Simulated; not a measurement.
Reactions of C2H9InOSi, SMILES `[CH3][In]([CH3])[O][SiH3]`.

Calculated with an electronic-structure code (gas phase, PBE0-D4/def2-TZVP geometries, no zero-point term in ΔE). CBS: MP2 limit from def2 TZ/QZ plus the TZ coupled-cluster correction, frozen cores. This one scheme is used for every species. Functionals use def2-TZVPP. Elements past krypton have def2 core potentials. For Ge, In, Sn outer-core shells are correlated without core-valence functions, which leaves a few kJ/mol of doubt a bond. Scalar relativity is left out up to krypton. Each species was taken in one conformer, which may not be the lowest.

```
                                                                                               reaction  B2PLYP (eV)  CCSD/CBS(def2) (eV)  ωB97X-V (eV)  PBE-D4 (eV)
       `[CH3][In]([CH3])[O][SiH3]` + `[SiH3]N[SiH2]S` → `[CH3][In]([CH3])[SH]` + `[SiH3]N[SiH2]O[SiH3]`        -0.97                -0.98         -0.96        -0.87
              `[CH3][In]([CH3])[O][SiH3]` + `B1C[SiH2]C1` → `[SiH3][SiH]1CBC1` + `[CH3][In]([CH3])[OH]`         1.17                 1.17          1.11         0.83
                          `[CH3][In]([CH3])[O][SiH3]` + `FC(F)F` → `[CH3][In]([F])[O][SiH3]` + `CC(F)F`        -0.91                -0.94         -0.90        -0.82
                                        `[CH3][In]([CH3])[O][SiH3]` → `[CH3][In]([CH3])[OH]` + `[SiH2]`         3.58                 3.59          3.70         3.48
`[CH3][In]([CH3])[O][SiH3]` + `[OH][Sn]([F])([F])[F]` → `[CH3][InH][O][SiH3]` + `C[O][Sn]([F])([F])[F]`         0.89                 0.93          0.83         0.87
            `[CH3][In]([CH3])[O][SiH3]` + `[CH3][Sn][F]` → `[CH3][In]([CH3])[CH3]` + `[F][Sn][O][SiH3]`        -0.34                -0.30         -0.33        -0.33
                              `[CH3][In]([CH3])[O][SiH3]` + `CNC` → `C[N](C)[In]([CH3])[O][SiH3]` + CH₄        -0.28                -0.32         -0.28        -0.27
           `[CH3][In]([CH3])[O][SiH3]` + `N=C(O)[SiH3]` → `N=C([SiH3])O[SiH3]` + `[CH3][In]([CH3])[OH]`         0.32                 0.33          0.31         0.27
    `[CH3][In]([CH3])[O][SiH3]` + `C[N](C)[Ge][NH2]` → `C[N](C)[In]([CH3])[O][SiH3]` + `[CH3][Ge][NH2]`         0.57                 0.49          0.53         0.58
                                 `[CH3][In]([CH3])[O][SiH3]` + H₂S → `[CH3][In]([CH3])[SH]` + `O[SiH3]`        -0.34                -0.32         -0.33        -0.39
```

Give the CCSD(T)/CBS values in the same order. (Estimate.)

The calculation gave: -0.94, 1.12, -0.93, 3.61, 0.95, -0.30, -0.35, 0.31, 0.50, -0.31 eV.

Largest T1 diagnostic: 0.016, for `[F][Sn][O][SiH3]`.

Wall-clock times of runs on species here (3 to 19 atoms): PBE-D4/def2-TZVPP single point (26 runs), 0.2 to 25 s each on 2 to 4 threads, plus one NVIDIA H100 GPU for 3 of the runs; wB97X-V/def2-TZVPP single point (26 runs), 0.45 to 22 s each on 2 to 4 threads, plus one NVIDIA H100 GPU for 3 of the runs; CCSD(T)/def2-TZVPP single point (26 runs), 0.3 s to 17 min each on 2 to 4 threads, plus one NVIDIA H100 GPU for 7 of the runs; PBE0-D4/def2-TZVP vibrational analysis (20 runs), 0.9 s to 6 min each on 2 to 4 threads, plus one NVIDIA H100 GPU for 3 of the runs. They ran on various AMD EPYC, Arm Neoverse and Intel Xeon processors (where recorded). Some hosts and some GPUs were shared, and the program was a development build.
